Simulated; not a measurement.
`C[SiH]1[CH2][AlH]1`, relaxed with RKS PBE-D4/def2-SVP from a rough embedded geometry. The force threshold is 0.03 eV/Å; the program also tests the step.

The species carries charge 0 and has multiplicity 1.

Start:

```xyz
11

C    -0.970   -0.665   -1.223
Si   -0.668    0.483    0.137
C     0.486   -0.137    1.432
Al    1.663    0.855    0.341
H    -2.093   -0.866   -1.347
H    -0.476   -1.645   -1.113
H    -0.659   -0.223   -2.199
H    -1.347    1.805    0.242
H     0.322    0.283    2.473
H     0.623   -1.264    1.473
H     3.120    1.375   -0.217
```

```
        step  energy (eV)  largest force (eV/Å)  largest move (Å)
           1  -16643.4042                 2.503             0.000
           2  -16644.0982                 1.300             0.197
           3  -16644.2633                 0.969             0.196
           4  -16644.2850                 0.488             0.200
           5  -16644.3359                 0.173             0.114
           6  -16644.3539                 0.063             0.200
7 (rejected)  -16644.3520                 0.233             0.125
           8  -16644.3591                 0.027             0.062
           9  -16644.3598                 0.143             0.100
          10  -16644.3602                 0.115             0.007
          11  -16644.3608                 0.079             0.018
          12  -16644.3612                 0.043             0.015
          13  -16644.3618                 0.022             0.013
```

End:

```xyz
11

C    -1.111   -0.701   -1.325
Si   -0.385    0.611   -0.164
C     0.547   -0.058    1.411
Al    1.896    0.919    0.343
H    -2.005   -1.172   -0.863
H    -0.371   -1.500   -1.537
H    -1.415   -0.251   -2.292
H    -1.420    1.661    0.166
H     0.205    0.367    2.380
H     0.605   -1.163    1.513
H     3.453    1.287    0.368
```

Hardware: 2 threads of an AMD EPYC 9B14 on a shared host. Wall time 16 s, peak host memory 0.16 GiB.
